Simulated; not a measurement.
Reactions of `O[Si](F)(Cl)Cl`.

Isolated molecules relaxed with PBE0-D4/def2-TZVP; ΔE leaves out vibrations. CBS: MP2 limit from def2 TZ/QZ plus the TZ coupled-cluster correction, frozen cores. This one scheme is used for every species, atoms too. Functionals use def2-TZVPP. No spin–orbit coupling; open shells (•) take unrestricted orbitals. Spin–orbit coupling would lower the free atoms: a little for F. def2 core potentials past Kr. Bonds to In, Sn, Te are less sure, by a few kJ/mol each and by 10 to 20 or more in all where they break to atoms, as the def2 sets lack core-valence functions. One conformer a species, not always the lowest.

```csv
reaction,MP2/CBS(def2) (kJ/mol),ωB97M-V (kJ/mol),r2SCAN-D4 (kJ/mol),PBE0-D4 (kJ/mol)
`O[Si](F)(Cl)Cl` + `CC(=O)OC1CCCCC1` → `CC(=O)O[Si](F)(Cl)Cl` + `OC1CCCCC1`,11,10,9,8
`O[Si](F)(Cl)Cl` + `F[C](F)F`• → `[O][Si](F)(Cl)Cl`• + `FC(F)F`,98,64,71,70
`O[Si](F)(Cl)Cl` + `[CH3][In]([NH2])[TeH]` → `O[Si](F)(Cl)[TeH]` + `[CH3][In]([NH2])[Cl]`,50,44,43,42
`O[Si](F)(Cl)Cl` + `C=N[SiH2]NC` → `C=N[Si](O)(F)Cl` + `CN[SiH2]Cl`,-22,-23,-24,-24
`O[Si](F)(Cl)Cl` + H₂Te → `O[Si](F)(Cl)[TeH]` + HCl,38,50,47,41
`O[Si](F)(Cl)Cl` + F• → `[O][Si](F)(Cl)Cl`• + H–F,-42,-43,-56,-46
`O[Si](F)(Cl)Cl` → Cl₂ + `O[Si]F`,543,501,532,515
`O[Si](F)(Cl)Cl` + `C[O][SnH]([OH])[OH]` → `CO[Si](F)(Cl)Cl` + `[OH][SnH]([OH])[OH]`,-7,-8,-7,-8
`O[Si](F)(Cl)Cl` + H• → `[O][Si](F)(Cl)Cl`• + H₂,132,84,69,86
`O[Si](F)(Cl)Cl` + CH₃OH → `CO[Si](O)(Cl)Cl` + H–F,22,30,32,27
```

(1) Give the CCSD(T)/CBS values in the same order. (Estimate.)

Largest T1 diagnostic: 0.015, for `O[Si]F`.

## Answers

(1) The calculation gave: 10, 73, 46, -24, 42, -45, 512, -7, 91, 26 kJ/mol.

Wall times of runs on species here (2 to 24 atoms): PBE0-D4/def2-TZVPP single point (24 runs), 0.05 to 11 s each on 2 to 4 threads, plus one NVIDIA H100 GPU for 4 of the runs; PBE0-D4/def2-TZVP vibrational analysis (20 runs), 0.15 s to 3.1 min each on 2 to 4 threads, plus one NVIDIA H100 GPU for 2 of the runs. They ran on various AMD EPYC, Arm Neoverse and Intel Xeon processors (where recorded). Some hosts and some GPUs were shared with other jobs. The program was a development build.
